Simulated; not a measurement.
Relaxation of Ge3H7 (intended: SMILES [GeH2][GeH2][GeH3]; flat 2D drawing taken as the geometry). Method: PBE0/def2-TZVP, unrestricted.

Input:
```yaml
crystal:
  periodic: [false, false, false]
  atoms:
    - { symbol: Ge, position_ang: [-2.6729, 0.0015, 0.0] }
    - { symbol: Ge, position_ang: [-0.2369, 0.0015, 0.0] }
    - { symbol: Ge, position_ang: [2.199, 0.0015, 0.0] }
    - { symbol: H, position_ang: [-3.4564, 1.3585, 0.0] }
    - { symbol: H, position_ang: [-3.4586, -1.3594, 0.0] }
    - { symbol: H, position_ang: [-0.2369, -1.532, 0.0] }
    - { symbol: H, position_ang: [-0.2369, 1.5296, 0.0] }
    - { symbol: H, position_ang: [3.7017, 0.0015, 0.0] }
    - { symbol: H, position_ang: [2.199, 1.5025, 0.0] }
    - { symbol: H, position_ang: [2.199, -1.5051, 0.0] }
basis:
  gaussian: { orbitals: def2-TZVP }
hamiltonian:
  xc: pbe0
magnetization:
  spin_polarized: true
  initial_magnetization: 1
relax:
  f_tol: 0.004
  max_steps: 150
  escape_saddle: false
```

Output:

```
[...]
relax step   5: F+E_penalty+E_count = -169643.03970565 eV  Δ(F+E_penalty+E_count) = -7.259e-1 eV  max|allowed force component| = 1.011e0 eV/Å  Δτ_max = 0.1461 Å  (46 SCF iters, accepted)
these checks for a lower state are left out or cut short: starts, cluster_reference, orbital_swaps, neighbouring_geometries, increment
integrals: 0.21 GiB planned
1403 factors; integrals over basis functions are off by at most 3.8e-4 eV
mean field: 2.38 GiB planned
mean field -169643.72604021 eV, -6234.2919433303 hartree, gradient 2.3e-5 eV, S^2 0.758382; 0 other end points of the search recorded, 0 dependent functions left out
the calculation of the forces begins
reference -169643.72607501 eV, -6234.2919446091 hartree; 52, 51 occupied and 134, 135 virtual orbitals, 1403 factors
relax step   6: F+E_penalty+E_count = -169643.72604021 eV  Δ(F+E_penalty+E_count) = -6.863e-1 eV  max|allowed force component| = 4.125e-1 eV/Å  Δτ_max = 0.1962 Å  (43 SCF iters, accepted)
these checks for a lower state are left out or cut short: starts, cluster_reference, orbital_swaps, neighbouring_geometries, increment
integrals: 0.21 GiB planned
1403 factors; integrals over basis functions are off by at most 3.8e-4 eV
mean field: 2.37 GiB planned
mean field evaluation 192: about -169643.9509 eV, gradient 1.1e-3 eV
mean field -169643.95093125 eV, -6234.3002079235 hartree, gradient 1.3e-5 eV, S^2 0.756148; 0 other end points of the search recorded, 0 dependent functions left out
the calculation of the forces begins
reference -169643.95096678 eV, -6234.3002092291 hartree; 52, 51 occupied and 134, 135 virtual orbitals, 1403 factors
relax step   7: F+E_penalty+E_count = -169643.95093125 eV  Δ(F+E_penalty+E_count) = -2.249e-1 eV  max|allowed force component| = 3.310e-1 eV/Å  Δτ_max = 0.1997 Å  (43 SCF iters, accepted)
these checks for a lower state are left out or cut short: starts, cluster_reference, orbital_swaps, neighbouring_geometries, increment
integrals: 0.21 GiB planned
1403 factors; integrals over basis functions are off by at most 3.8e-4 eV
mean field: 2.41 GiB planned
mean field -169644.02019102 eV, -6234.3027531730 hartree, gradient 2.1e-5 eV, S^2 0.755665; 0 other end points of the search recorded, 0 dependent functions left out
the calculation of the forces begins
reference -169644.02022748 eV, -6234.3027545130 hartree; 52, 51 occupied and 134, 135 virtual orbitals, 1403 factors
relax step   8: F+E_penalty+E_count = -169644.02019102 eV  Δ(F+E_penalty+E_count) = -6.926e-2 eV  max|allowed force component| = 4.561e-2 eV/Å  Δτ_max = 0.1658 Å  (44 SCF iters, accepted)
these checks for a lower state are left out or cut short: starts, cluster_reference, orbital_swaps, neighbouring_geometries, increment
integrals: 0.21 GiB planned
1403 factors; integrals over basis functions are off by at most 3.8e-4 eV
mean field: 2.41 GiB planned
mean field -169644.04038061 eV, -6234.3034951267 hartree, gradient 9.4e-6 eV, S^2 0.755562; 0 other end points of the search recorded, 0 dependent functions left out
the calculation of the forces begins
reference -169644.04041804 eV, -6234.3034965024 hartree; 52, 51 occupied and 134, 135 virtual orbitals, 1403 factors
relax step   9: F+E_penalty+E_count = -169644.04038061 eV  Δ(F+E_penalty+E_count) = -2.019e-2 eV  max|allowed force component| = 6.472e-2 eV/Å  Δτ_max = 0.1317 Å  (46 SCF iters, accepted)
these checks for a lower state are left out or cut short: starts, cluster_reference, orbital_swaps, neighbouring_geometries, increment
integrals: 0.21 GiB planned
1403 factors; integrals over basis functions are off by at most 3.8e-4 eV
mean field: 2.40 GiB planned
mean field -169644.04671049 eV, -6234.3037277458 hartree, gradient 2.0e-5 eV, S^2 0.755536; 0 other end points of the search recorded, 0 dependent functions left out
the calculation of the forces begins
reference -169644.04674857 eV, -6234.3037291450 hartree; 52, 51 occupied and 134, 135 virtual orbitals, 1403 factors
relax step  10: F+E_penalty+E_count = -169644.04671049 eV  Δ(F+E_penalty+E_count) = -6.330e-3 eV  max|allowed force component| = 6.218e-2 eV/Å  Δτ_max = 0.0950 Å  (45 SCF iters, accepted)
these checks for a lower state are left out or cut short: starts, cluster_reference, orbital_swaps, neighbouring_geometries, increment
integrals: 0.21 GiB planned
1403 factors; integrals over basis functions are off by at most 3.8e-4 eV
mean field: 2.40 GiB planned
mean field evaluation 224: about -169644.0490 eV, gradient 2.3e-5 eV
mean field -169644.04900380 eV, -6234.3038120233 hartree, gradient 2.4e-5 eV, S^2 0.755526; 0 other end points of the search recorded, 0 dependent functions left out
the calculation of the forces begins
reference -169644.04904218 eV, -6234.3038134339 hartree; 52, 51 occupied and 134, 135 virtual orbitals, 1403 factors
relax step  11: F+E_penalty+E_count = -169644.04900380 eV  Δ(F+E_penalty+E_count) = -2.293e-3 eV  max|allowed force component| = 7.269e-3 eV/Å  Δτ_max = 0.0607 Å  (37 SCF iters, accepted)
these checks for a lower state are left out or cut short: starts, cluster_reference, orbital_swaps, neighbouring_geometries, increment
integrals: 0.21 GiB planned
1403 factors; integrals over basis functions are off by at most 3.9e-4 eV
mean field: 2.45 GiB planned
mean field -169644.05007634 eV, -6234.3038514384 hartree, gradient 1.4e-5 eV, S^2 0.755521; 0 other end points of the search recorded, 0 dependent functions left out
the calculation of the forces begins
reference -169644.05011504 eV, -6234.3038528605 hartree; 52, 51 occupied and 134, 135 virtual orbitals, 1403 factors
relax step  12: F+E_penalty+E_count = -169644.05007634 eV  Δ(F+E_penalty+E_count) = -1.073e-3 eV  max|allowed force component| = 2.709e-2 eV/Å  Δτ_max = 0.0657 Å  (37 SCF iters, accepted)
these checks for a lower state are left out or cut short: starts, cluster_reference, orbital_swaps, neighbouring_geometries, increment
integrals: 0.21 GiB planned
1403 factors; integrals over basis functions are off by at most 3.9e-4 eV
mean field: 2.45 GiB planned
mean field -169644.05029433 eV, -6234.3038594492 hartree, gradient 1.9e-5 eV, S^2 0.755520; 0 other end points of the search recorded, 0 dependent functions left out
the calculation of the forces begins
reference -169644.05033319 eV, -6234.3038608775 hartree; 52, 51 occupied and 134, 135 virtual orbitals, 1403 factors
relax step  13: F+E_penalty+E_count = -169644.05029433 eV  Δ(F+E_penalty+E_count) = -2.180e-4 eV  max|allowed force component| = 1.971e-2 eV/Å  Δτ_max = 0.0377 Å  (37 SCF iters, accepted)
these checks for a lower state are left out or cut short: starts, cluster_reference, orbital_swaps, neighbouring_geometries, increment
integrals: 0.21 GiB planned
1403 factors; integrals over basis functions are off by at most 3.9e-4 eV
mean field: 2.45 GiB planned
mean field -169644.05031501 eV, -6234.3038602095 hartree, gradient 3.9e-5 eV, S^2 0.755520; 0 other end points of the search recorded, 0 dependent functions left out
the calculation of the forces begins
reference -169644.05035391 eV, -6234.3038616388 hartree; 52, 51 occupied and 134, 135 virtual orbitals, 1403 factors
relax step  14: F+E_penalty+E_count = -169644.05031501 eV  Δ(F+E_penalty+E_count) = -2.069e-5 eV  max|allowed force component| = 1.393e-3 eV/Å  Δτ_max = 0.0082 Å  (31 SCF iters, accepted)
integrals: 0.21 GiB planned
1403 factors; integrals over basis functions are off by at most 3.9e-4 eV
mean field: 2.45 GiB planned
mean field evaluation 256: about -169644.0503 eV, gradient 3.4e-2 eV
mean field -169644.05031502 eV, -6234.3038602095 hartree, gradient 3.9e-5 eV, S^2 0.755520; 3 other end points of the search recorded, 0 dependent functions left out
the calculation of the forces begins
reference -169644.05035391 eV, -6234.3038616388 hartree; 52, 51 occupied and 134, 135 virtual orbitals, 1403 factors
Total energy: -169644.05035391 eV, -6234.3038616388 hartree
Atom 0 at    -3.425382    -0.000006    -0.000000 Å, force     0.001375    -0.000016    -0.000000 eV/Å
Atom 1 at    -1.216645     0.000420    -0.000000 Å, force    -0.000017     0.000008    -0.000000 eV/Å
Atom 2 at     3.481237    -0.000282    -0.000000 Å, force     0.001393    -0.000003    -0.000000 eV/Å
Atom 3 at    -4.231117     1.293446    -0.000000 Å, force     0.000136     0.000203    -0.000000 eV/Å
Atom 4 at    -4.230587    -1.293787     0.000000 Å, force     0.000089    -0.000223    -0.000000 eV/Å
Atom 5 at    -0.409246    -1.292339     0.000000 Å, force    -0.000848     0.000632     0.000000 eV/Å
Atom 6 at    -0.409755     1.293493     0.000000 Å, force    -0.000812    -0.000598     0.000000 eV/Å
Atom 7 at     4.998694    -0.000022     0.000000 Å, force    -0.000851     0.000002     0.000000 eV/Å
Atom 8 at     2.721227     1.313420    -0.000000 Å, force    -0.000235     0.000297     0.000000 eV/Å
Atom 9 at     2.721674    -1.314243    -0.000000 Å, force    -0.000229    -0.000303     0.000000 eV/Å
Dipole moment:     0.001568    -0.000001    -0.000000 e Å
```

Vibrations at the relaxed geometry, end of the output:

```
Atom 1 at    -1.216645     0.000420     0.000000 Å, force    -0.000016     0.000005    -0.000000 eV/Å
Atom 2 at     3.481237    -0.000282     0.000000 Å, force     0.001394    -0.000003    -0.000000 eV/Å
Atom 3 at    -4.231117     1.293446     0.000000 Å, force     0.000134     0.000205     0.000000 eV/Å
Atom 4 at    -4.230587    -1.293787     0.000000 Å, force     0.000088    -0.000225     0.000000 eV/Å
Atom 5 at    -0.409246    -1.292339     0.000000 Å, force    -0.000850     0.000632     0.000000 eV/Å
Atom 6 at    -0.409755     1.293493     0.000000 Å, force    -0.000812    -0.000595     0.000000 eV/Å
Atom 7 at     4.998694    -0.000023     0.000000 Å, force    -0.000850     0.000002     0.000000 eV/Å
Atom 8 at     2.721227     1.313420     0.000000 Å, force    -0.000235     0.000298     0.000000 eV/Å
Atom 9 at     2.721674    -1.314243     0.000000 Å, force    -0.000230    -0.000304     0.000000 eV/Å
Dipole moment:     0.001568    -0.000001     0.000000 e Å
Vibrations: -656.86 -320.27 -42.76 -32.98 -16.26 -6.30 18.81 47.35 342.60 370.46 499.20 534.24 536.60 778.59 832.77 833.75 869.13 2193.15 2199.59 2213.89 2217.39 2222.31 2252.52 2253.34 cm⁻¹, zero-point energy 1.315206 eV
```

Outcome: it ends as a complex of Ge2H4 + GeH3 (closest contact H6···H10 3.1 Å); saddle of order 3 or more (657i, 320i, 43i, 33i, 16i cm⁻¹; values under 40i may be noise). Which piece holds the spin is not read from the run. The symmetry of the start probably held the run here. Bonds are judged by distance (1.2 times the sum of covalent radii, 1.32 for bridging hydrogen, 1.5 where pieces are held stiffly; atoms across a flat four-ring of two O, N, S or halogen bridges, and doubly bridged s-block atoms, are not joined). Atom labels in these lines count from 1, the log counts from 0.
